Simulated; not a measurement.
The mendelevium ion Md11+ is in [Hg] 5f7 6p3. Calculated with a radial shooting solver on a logarithmic mesh with Libxc functionals: scalar-relativistic Kohn-Sham, PBE, spin-polarised, spherical densities, finite nucleus; Fermi nuclear charge, rms radius of each element as measured or else 0.836 A^(1/3) + 0.57 fm. Open shells are filled with parallel spins first. One electron is removed from 5f, 5d, 6p, 6s in turn, with full relaxation. Which removal costs least, and what does each cost?

Answer. 6p 196.95 eV; 5f 203.22 eV; 6s 238.67 eV; 5d 342.73 eV. The 6p electron leaves first.

Time and hardware: 5 timed runs behind this took 0.31 to 0.33 s of wall time each (median 0.32 s), on one thread (processor not recorded).
